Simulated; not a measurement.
A relaxation, step by step

CH6O3Si, singlet, PBE0-D4/def2-TZVP. Settings:

```yaml
hamiltonian: {xc: pbe0, dispersion: d4}
relax: {f_tol: 0.005, max_steps: 200}
```

Start, a step off a saddle point along its unstable mode:

Si1  (-0.716, -0.325, 1.281)
O2  (0.951, -0.327, 0.159)
C3  (1.258, 0.640, -0.915)
H4  (1.082, -0.140, 0.976)
O5  (-1.498, 0.945, 0.549)
O6  (-1.573, -1.617, 0.602)
H7  (0.763, 0.315, -1.852)
H8  (0.905, 1.625, -0.635)
H9  (2.339, 0.639, -1.074)
H10  (-2.241, 0.717, -0.013)
H11  (-1.269, -2.472, 0.921)
(Å)

```csv
step,energy less the last (meV),largest force component (eV/Å)
1,1208.8,10.599
2,344.7,1.259
3,263.5,1.150
4,137.7,1.766
5,51.1,0.631
6,30.6,0.161
7,24.8,0.082
8,19.4,0.177
9,14.2,0.155
10,8.6,0.183
11,4.0,0.145
12,1.6,0.139
13,0.3,0.063
14,0.1,0.040
15,0.0,0.013
16,0.0,0.010
17,0.0,0.008
18,0.0,0.003
```

Step 2, positions (Å) and forces (eV/Å):

| atom | x | y | z | Fx | Fy | Fz |
| --- | --- | --- | --- | --- | --- | --- |
| Si1 | -0.751 | -0.337 | 1.325 | -1.170 | -0.364 | -0.110 |
| O2 | 0.952 | -0.312 | 0.159 | -0.270 | -0.398 | -0.991 |
| C3 | 1.226 | 0.641 | -0.899 | -0.100 | -0.465 | 0.343 |
| H4 | 1.230 | -0.086 | 1.051 | 1.259 | 0.656 | 0.252 |
| O5 | -1.484 | 0.931 | 0.538 | -0.292 | 0.021 | -0.190 |
| O6 | -1.547 | -1.605 | 0.541 | 0.297 | 0.100 | 0.279 |
| H7 | 0.627 | 0.302 | -1.757 | 0.253 | 0.179 | 0.317 |
| H8 | 0.915 | 1.639 | -0.593 | -0.004 | 0.055 | -0.075 |
| H9 | 2.292 | 0.601 | -1.140 | -0.163 | 0.064 | 0.006 |
| H10 | -2.151 | 0.693 | -0.125 | 0.310 | 0.026 | 0.265 |
| H11 | -1.309 | -2.467 | 0.900 | -0.119 | 0.125 | -0.097 |

Step 13, positions (Å) and forces (eV/Å):

```tsv
atom	x	y	z	Fx	Fy	Fz
Si1	-0.931	-0.462	1.456	0.006	0.006	-0.005
O2	1.093	-0.123	0.497	0.022	0.063	-0.034
C3	1.089	0.410	-0.829	-0.001	-0.022	0.061
H4	1.573	0.472	1.084	-0.029	-0.030	-0.024
O5	-1.517	0.984	0.871	0.003	-0.021	-0.008
O6	-1.364	-1.420	0.142	-0.003	0.002	0.002
H7	0.462	-0.256	-1.419	0.007	0.012	0.000
H8	0.666	1.417	-0.847	0.010	-0.019	-0.001
H9	2.103	0.417	-1.235	-0.017	-0.001	0.002
H10	-1.928	0.924	0.002	-0.001	0.015	0.005
H11	-1.245	-2.362	0.279	0.002	-0.005	0.004
```

Step 14, positions (Å) and forces (eV/Å):

```tsv
atom	x	y	z	Fx	Fy	Fz
Si1	-0.929	-0.463	1.454	0.006	0.001	0.014
O2	1.091	-0.121	0.496	0.004	0.019	-0.035
C3	1.090	0.411	-0.829	0.000	-0.013	0.040
H4	1.570	0.473	1.084	-0.006	-0.005	0.004
O5	-1.516	0.982	0.870	-0.002	-0.009	-0.011
O6	-1.366	-1.423	0.143	0.002	-0.004	-0.007
H7	0.459	-0.250	-1.419	-0.002	0.000	-0.006
H8	0.673	1.420	-0.847	0.002	-0.001	-0.002
H9	2.103	0.412	-1.236	-0.003	-0.001	-0.002
H10	-1.930	0.923	0.002	-0.002	0.014	0.003
H11	-1.246	-2.365	0.282	0.001	-0.001	0.002
```

Last step (18):

| atom | x (Å) | y (Å) | z (Å) |
| --- | --- | --- | --- |
| Si1 | -0.9286 | -0.4633 | 1.4532 |
| O2 | 1.0884 | -0.1196 | 0.4962 |
| C3 | 1.0889 | 0.4129 | -0.8271 |
| H4 | 1.5676 | 0.4714 | 1.0859 |
| O5 | -1.5180 | 0.9800 | 0.8659 |
| O6 | -1.3612 | -1.4276 | 0.1430 |
| H7 | 0.4460 | -0.2386 | -1.4161 |
| H8 | 0.6870 | 1.4283 | -0.8443 |
| H9 | 2.1000 | 0.3992 | -1.2398 |
| H10 | -1.9313 | 0.9253 | -0.0022 |
| H11 | -1.2388 | -2.3681 | 0.2854 |

Hardware: 8 CPU threads of an Intel Xeon 6975P-C, shared host. Wall time about 17 s.
